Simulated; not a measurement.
Cost and result for the atomization energy of C$_{2}$H$_{8}$OSSi, SMILES `CSC(O)[SiH3]` (13 atoms, 12 bonds).

Z-matrix (Å, degrees):
```
C
S 1 1.800
H 1 1.090 2 107.0
H 1 1.089 2 110.2 3 -118.5
H 1 1.091 2 111.1 3 118.9
C 2 1.782 1 100.6 3 176.9
Si 6 1.904 2 107.6 1 166.3
O 6 1.423 2 110.0 1 -71.0
H 6 1.100 2 107.4 1 49.1
H 7 1.485 6 110.6 2 -75.3
H 7 1.490 6 106.9 2 166.0
H 7 1.483 6 110.4 2 47.3
H 8 0.963 6 108.2 2 178.8
```

The species carries charge 0 and has multiplicity 1. The geometry is a stationary point of PBE0-D4/def2-TZVP. It is one conformer, not always the lowest. Program: an electronic-structure code. All runs use 4 threads of an Arm Neoverse V2 on a shared host. Times are those of one run each, without the atoms' runs, and a repeat can differ threefold. Electronic energies, without spin–orbit coupling; frozen cores. CCSD(T)/CBS adds CCSD(T) − MP2 in def2-TZVPP to the MP2 limit, and its time is that of the two runs behind it. T1 = 0.012. B3LYP takes the VWN-RPA correlation (the form of Gaussian; ORCA's B3LYP/G).

CCSD(T)/CBS is a level of theory with its own doubt, some kJ/mol a heavy atom from the limit and from the frozen cores, so smaller differences don't rank the functionals.

```tsv
level	functions	wall time	atomization (kcal/mol)	difference from CCSD(T)/CBS	per bond
PBE-D4/def2-TZVPP (with forces)	289	2.6 s	1087.6	14.5	1.2
PBE0-D4/def2-TZVPP	289	3.2 s	1070.7	-2.4	-0.2
r2SCAN-D4/def2-TZVPP (with forces)	289	5 s	1073.5	0.4	0.0
B3LYP-D4/def2-TZVPP (with forces)	289	5.5 s	1069.7	-3.4	-0.3
B2PLYP/def2-TZVPP	289	6 s	1056.5	-16.6	-1.4
ωB97X-V/def2-TZVPP	289	8.5 s	1076.7	3.6	0.3
ωB97M-V/def2-TZVPP (with forces)	289	12 s	1076.0	2.9	0.2
MP2/def2-QZVPP	551	25 s	1071.8	-1.3	-0.1
CCSD(T)/def2-TZVPP	289	3.7 min	1043.5	-29.6	-2.5
CCSD(T)/CBS(def2)	–	4.1 min	1073.1	0.0	0.0
```

In def2-TZVPP, CCSD(T) changes the Hartree–Fock value by +272.1 kcal/mol (the triples alone add +15.6 kcal/mol) and MP2 changes it by +282.8 kcal/mol; breaking electron pairs costs correlation energy, which Hartree–Fock lacks. The D4 term adds +11.2 kcal/mol with B3LYP and +5.9 kcal/mol with PBE0; it sums over pairs of atoms, weighted by their polarisabilities, and B3LYP, whose exchange is more repulsive, gets the larger term. From PBE to PBE0 (25 % exact exchange), in def2-TZVPP and without D4, the atomization energy moves by −15.8 kcal/mol: exact exchange takes away binding that semilocal exchange gives to molecules.
